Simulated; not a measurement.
Calculated with an electronic-structure code (gas phase, PBE0-D4/def2-TZVP geometries, no zero-point term in ΔE). CCSD(T)/CBS adds triple-zeta CCSD(T) − MP2 to the extrapolated MP2 energy (def2 sets, frozen cores). This one scheme is used for every species. Functionals use def2-TZVPP. B3LYP here is the variant with VWN-RPA as its local correlation; programs differ in this. One conformer a species, not always the lowest.

Consider the ligand exchange at the Si–C bond: `C=C[SiH](O)O` + `O[SiH2]S` → `O[SiH2]S[SiH](O)O` + `C=C`.

```
             level  ΔE (kJ/mol)  difference from CCSD(T)/CBS
            PBE-D4        -73.3                         -3.0
         r2SCAN-D4        -73.9                         -3.6
           PBE0-D4        -73.5                         -3.2
          B3LYP-D4        -70.4                         -0.1
           ωB97X-V        -68.8                          1.5
           ωB97M-V        -70.3                          0.0
            B2PLYP        -65.5                          4.8
               PBE        -68.0                          2.3
            r2SCAN        -72.6                         -2.3
              PBE0        -68.7                          1.6
             B3LYP        -61.7                          8.6
     HF/def2-TZVPP        -58.7                         11.6
    MP2/def2-TZVPP        -71.3                         -1.0
SCS-MP2/def2-TZVPP        -66.3                          4.0
   CCSD/def2-TZVPP        -64.0                          6.3
CCSD(T)/def2-TZVPP        -66.8                          3.5
     HF/def2-QZVPP        -58.4                         11.9
    MP2/def2-QZVPP        -73.3                         -3.0
SCS-MP2/def2-QZVPP        -68.2                          2.1
      HF/CBS(def2)        -58.4                         11.9
     MP2/CBS(def2)        -74.9                         -4.6
    CCSD/CBS(def2)        -67.6                          2.7
       CCSD(T)/CBS        -70.3                            0
```

Largest T1 diagnostic among the species: 0.012.

The D4 term adds −8.7 kJ/mol with B3LYP and −4.8 kJ/mol with PBE0; it sums over pairs of atoms, weighted by their polarisabilities, and B3LYP, whose exchange is more repulsive, gets the larger term. In def2-TZVPP, CCSD(T) changes the Hartree–Fock value by −8.1 kJ/mol (the triples alone add −2.7 kJ/mol) and MP2 changes it by −12.7 kJ/mol.

CCSD(T)/CBS has its own doubt, a few kJ/mol and more with outer-core shells, so smaller differences from it don't rank the levels.

Wall-clock times of runs on species here (6 to 12 atoms): PBE0-D4/def2-TZVPP single point (4 runs), 0.5 to 4.7 s each on 2 to 4 threads, plus one NVIDIA H100 GPU for one of the runs; wB97X-V/def2-TZVPP single point (4 runs), 1.5 to 13 s each on 2 to 4 threads, plus one NVIDIA H100 GPU for one of the runs; wB97M-V/def2-TZVPP single point (4 runs), 2 to 17 s each on 2 to 4 threads, plus one NVIDIA H100 GPU for one of the runs; PBE0-D4/def2-TZVP vibrational analysis (3 runs), 12 s to 2.1 min each on 2 to 4 threads. They ran on various AMD EPYC and Arm Neoverse processors. The hosts and some GPUs were shared, and the program was a development build.
